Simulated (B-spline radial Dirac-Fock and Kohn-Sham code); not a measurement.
**Scattering functions of Rn⁺**

System: the Rn⁺ ion, [Xe] 4f14 5d10 6s2 6p5.

These are calculated numbers from a B-spline atomic structure program; the model is configuration-average Dirac-Fock orbitals. f₀ is the Fourier transform of the spherical electron density, S the Waller-Hartree incoherent function, and s = sin θ/λ. The electron scattering factor follows from the Mott-Bethe formula f_e = 0.023934 Å⁻¹·(Z − f₀)/s².

```csv
s (Å⁻¹),f₀,S,f_e (Å)
0,85.000,0.000,–
0.04,84.247,0.807,26.221
0.05,83.837,1.228,20.707
0.06,83.349,1.714,17.628
0.08,82.164,2.830,14.347
0.1,80.753,4.061,12.558
0.12,79.179,5.335,11.336
0.14,77.502,6.614,10.377
0.18,74.031,9.122,8.841
0.22,70.620,11.525,7.605
0.27,66.623,14.302,6.362
0.32,62.950,16.777,5.387
0.4,57.633,20.286,4.243
0.49,52.307,23.956,3.359
0.6,46.649,28.205,2.616
0.73,41.093,32.797,2.017
0.89,35.585,37.652,1.523
1.09,30.036,42.461,1.127
1.34,24.497,47.235,0.820
1.64,19.679,52.100,0.590
2,16.141,57.145,0.418
2.45,13.611,62.331,0.289
```

f₀ starts at the number of electrons, 85, and has fallen to half at s ≈ 0.70 Å⁻¹. The sum of ⟨r²⟩ over the electrons is 65.19 bohr². For an ion f_e diverges as s goes to zero, because of the net charge.
